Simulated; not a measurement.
Reactions of `NC(O)(F)CO`.

Calculated with an electronic-structure code (gas phase, PBE0-D4/def2-TZVP geometries, no zero-point term in ΔE). CBS: MP2 limit from def2 TZ/QZ plus the TZ coupled-cluster correction, frozen cores. This one scheme is used for every species, atoms too. For atomizations the MP2-based limit and the directly extrapolated one differ by several kJ/mol either way, and by 10 to 25 for some Ge, Se and Sn compounds, so smaller differences from it don't rank the levels. DFT in def2-TZVPP. Open shells (•) are unrestricted, without spin–orbit coupling. Spin–orbit coupling would lower the free atoms: a little for C, F, O. Each species was taken in one conformer, which may not be the lowest.

```json
{"reaction": "`NC(O)(F)CO` + H₂ → `NC(O)CO` + H–F", "HF/CBS(def2) (kJ/mol)": "-34", "PBE-D4 (kJ/mol)": "-27", "B2PLYP (kJ/mol)": "-34", "CCSD(T)/CBS(def2) (kJ/mol)": "-40"}
{"reaction": "`NC(O)(F)CO` + H–F → `OCC(O)(F)F` + NH₃", "HF/CBS(def2) (kJ/mol)": "-15", "PBE-D4 (kJ/mol)": "1", "B2PLYP (kJ/mol)": "-1", "CCSD(T)/CBS(def2) (kJ/mol)": "10"}
{"reaction": "`NC(O)(F)CO` → `[CH2]` (triplet) + `NC(O)(O)F`", "HF/CBS(def2) (kJ/mol)": "242", "PBE-D4 (kJ/mol)": "401", "B2PLYP (kJ/mol)": "385", "CCSD(T)/CBS(def2) (kJ/mol)": "397"}
{"reaction": "`NC(O)(F)CO` → 2 C• + F• + 6 H• + N• + 2 O•", "HF/CBS(def2) (kJ/mol)": "3124", "PBE-D4 (kJ/mol)": "4782", "B2PLYP (kJ/mol)": "4574", "CCSD(T)/CBS(def2) (kJ/mol)": "4637"}
{"reaction": "`NC(O)(F)CO` + `C=N` → `C=NC(N)(O)F` + CH₃OH", "HF/CBS(def2) (kJ/mol)": "14", "PBE-D4 (kJ/mol)": "14", "B2PLYP (kJ/mol)": "15", "CCSD(T)/CBS(def2) (kJ/mol)": "20"}
{"reaction": "`NC(O)(F)CO` → `CNC(O)(O)F`", "HF/CBS(def2) (kJ/mol)": "-16", "PBE-D4 (kJ/mol)": "-9", "B2PLYP (kJ/mol)": "-10", "CCSD(T)/CBS(def2) (kJ/mol)": "-6"}
{"reaction": "`NC(O)(F)CO` + silanol → `NC(O)(F)O[SiH3]` + CH₃OH", "HF/CBS(def2) (kJ/mol)": "5", "PBE-D4 (kJ/mol)": "19", "B2PLYP (kJ/mol)": "18", "CCSD(T)/CBS(def2) (kJ/mol)": "23"}
{"reaction": "`NC(O)(F)CO` + CH₄ → `CC(O)(F)CO` + NH₃", "HF/CBS(def2) (kJ/mol)": "10", "PBE-D4 (kJ/mol)": "10", "B2PLYP (kJ/mol)": "8", "CCSD(T)/CBS(def2) (kJ/mol)": "3"}
{"reaction": "`NC(O)(F)CO` + H₂ → `NC(F)CO` + H₂O", "HF/CBS(def2) (kJ/mol)": "-60", "PBE-D4 (kJ/mol)": "-49", "B2PLYP (kJ/mol)": "-56", "CCSD(T)/CBS(def2) (kJ/mol)": "-55"}
```

Largest T1 diagnostic: 0.012, for `C=NC(N)(O)F`.

Wall-clock times of runs on species here (2 to 13 atoms): PBE0-D4/def2-TZVPP single point (18 runs), 0.05 to 4.2 s each on 2 to 4 threads, plus one NVIDIA H100 GPU for one of the runs; PBE-D4/def2-TZVPP single point (18 runs), 0.1 to 4.5 s each on 2 to 4 threads, plus one NVIDIA H100 GPU for one of the runs; PBE0-D4/def2-TZVP relaxation (18 runs), 0.15 s to 2.7 min each on 2 to 4 threads, plus one NVIDIA H100 GPU for one of the runs; PBE0-D4/def2-TZVP vibrational analysis (15 runs), 0.15 s to 3.2 min each on 2 to 4 threads. They ran on various AMD EPYC and Arm Neoverse processors (where recorded). Some hosts and some GPUs were shared, and the program was a development build.
